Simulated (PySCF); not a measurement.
These 3 structures share the formula C5H14Si. The calculation used PBE0-D3(BJ)/def2-SVP geometry optimisation, gas phase in PySCF. One conformer each; no zero-point energy, no entropy. No frequencies were run at this level. Point groups hold within 0.08 Å.

Question: Order them by energy at this level, lowest first, and give relative energies in kcal/mol.
A. `[CH3:1][CH2:2][CH2:3][CH2:4][CH2:5][SiH3:6]` with C1–C2–C3–C4 180°, C2–C3–C4–C5 180°, C3–C4–C5–Si6 180°
B. `CC[Si](C)(C)C` (SiEtMe3)
C. `[H][Si]([H])(C)C(C)(C)C` (SiH2Me(tBu))

Answer: B (0.0), C (17.9), A (25.9).

```csv
SMILES,E (Eh),E rel (kcal/mol),dipole (D),point group,"A, B, C (MHz)"
CC[Si](C)(C)C,-487.90529,0.0,0.05,–,"3016, 1845, 1842"
[H][Si]([H])(C)C(C)(C)C,-487.87673,17.9,0.74,near Cs,"3684, 1891, 1777"
CCCCC[SiH3],-487.86405,25.9,0.92,Cs,"12892, 782.5, 761.7"
```

Question: How do the relative energies change in single points at PBE0/pcSseg-1 (no added dispersion term) on the same geometries?

Answer: 
```json
{"SMILES": "CC[Si](C)(C)C", "PBE0-D3(BJ)/def2-SVP (kcal/mol)": "0.0", "PBE0/pcSseg-1 (kcal/mol)": "0.0", "shift": "0.0"}
{"SMILES": "[H][Si]([H])(C)C(C)(C)C", "PBE0-D3(BJ)/def2-SVP (kcal/mol)": "17.9", "PBE0/pcSseg-1 (kcal/mol)": "19.3", "shift": "+1.4"}
{"SMILES": "CCCCC[SiH3]", "PBE0-D3(BJ)/def2-SVP (kcal/mol)": "25.9", "PBE0/pcSseg-1 (kcal/mol)": "26.7", "shift": "+0.8"}
```

Each column counts from its own lowest isomer. The order is unchanged; the largest shift is 1.4 kcal/mol.

Question: As an exercise, what shares would exp(−E/RT) give at 2000 K from these electronic energies alone (no entropy, no degeneracies)?

Answer: RT = 3.974 kcal/mol: CC[Si](C)(C)C 98.8 %, [H][Si]([H])(C)C(C)(C)C 1.1 %, CCCCC[SiH3] 0.1 %.

Wall time of the runs with 20 atoms in the input: PBE0/pcSseg-1 NMR shielding (3 runs), 24 to 96 s each; PBE0-D3(BJ)/def2-SVP geometry optimisation (3 runs), 53 s to 3.3 min each. They ran on one thread of Arm Neoverse V1 or Intel Xeon at 2.5 GHz. This isn't a like-for-like benchmark. The hosts were shared with other jobs, which can slow a run.
